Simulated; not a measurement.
Values are calculated unless marked as measured or tabulated.
Species: the seaborgium ion Sg3+. Configuration: [Rn] 5f14 6d3. Level of theory: scalar-relativistic Kohn-Sham, RPBE, spin-polarised, spherical densities, point nucleus; open shells are filled with parallel spins first (spin-orbit coupling, left out, can overturn this in heavy ions) (a radial shooting solver on a logarithmic mesh with Libxc functionals).

Normalised radial functions P(r) = r R(r), r in bohr:

```
   r/bohr * 6p up, o 6d up (the largest magnitude, 0.927, reaches the edge; | marks zero, & curves that meet)
 0.002227                             &
 0.003542                             o*
 0.005632                             o *
 0.008958                             o  *
  0.01425                             o    *
  0.02266                             |o    *
  0.03575                             |  o*
  0.05686                          *  |    o
  0.09043                     *       |   o
   0.1438                           o |*
   0.2287                      o      |          *
   0.3638                     *       |  o
   0.5786                  *          |         o
   0.9202                      o      |                     *
    1.463      o                      |                          *
    2.328          o                  |        *
    3.672                       o     |*
     5.84                            o*
```

6p up: eigenvalue -68.542 eV, 4 radial nodes at r = 0.0490, 0.139, 0.313, 0.683 bohr, <r> = 1.36 bohr, 90 % of the charge inside 1.95 bohr. 6d up: eigenvalue -29.951 eV, 3 radial nodes at r = 0.128, 0.329, 0.800 bohr, <r> = 1.97 bohr, 90 % of the charge inside 2.92 bohr.

Run time: the run behind this needed 0.46 s of wall time on one thread (processor not recorded).
